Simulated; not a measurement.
Reactions of `FC1([SiH3])COC1`.

Program: an electronic-structure code. Geometries: PBE0-D4/def2-TZVP. ΔE: electronic, gas phase. CBS: MP2 limit from def2 TZ/QZ plus the TZ coupled-cluster correction, frozen cores. Double bonds are as drawn, so ΔE can hold a change between cis and trans. Elements past krypton have def2 core potentials. For Cd, Mg outer-core shells are correlated without core-valence functions, which leaves a few kJ/mol of doubt a bond. Each species was taken in one conformer, which may not be the lowest.

Q: Order these by ΔE at CCSD(T)/CBS, lowest first. (Estimate.)
A. `FC1([SiH3])COC1` + `F[SiH]1[CH2][AlH]1` → `F[Si]1([SiH3])[CH2][AlH]1` + `FC1COC1`
B. `FC1([SiH3])COC1` + `CC[Si]O` → `CC[Si]O[SiH3]` + `FC1COC1`
C. `FC1([SiH3])COC1` + `O/C(Cl)=C/[SiH3]` → `O/C([SiH3])=C/[SiH3]` + `FC1(Cl)COC1`
D. `FC1([SiH3])COC1` + `O[SiH](F)[SiH2]Cl` → `O[SiH](F)[SiH2][SiH3]` + `FC1(Cl)COC1`
E. `FC1([SiH3])COC1` + `[OH][Mg][SH]` → `[SiH3][O][Mg][SH]` + `FC1COC1`
F. `FC1([SiH3])COC1` + `[OH][Cd][F]` → `[F][Cd][O][SiH3]` + `FC1COC1`
G. `FC1([SiH3])COC1` + `N=C(O)F` → `O/C(F)=N/[SiH3]` + `FC1COC1`

A: E (-142.2 kJ/mol), F (-122.9 kJ/mol), B (-112.9 kJ/mol), G (-68.5 kJ/mol), A (-26.7 kJ/mol), C (-9.0 kJ/mol), D (+116.3 kJ/mol).

Largest T1 diagnostic: 0.017, for `[OH][Cd][F]`.

Wall-clock times of runs on species here: PBE0-D4/def2-TZVP vibrational analysis (12 runs), 22 s to 2.5 min each. They ran on 2 to 4 threads of various AMD EPYC, Arm Neoverse and Intel Xeon processors (where recorded). Some shared hosts; development build.
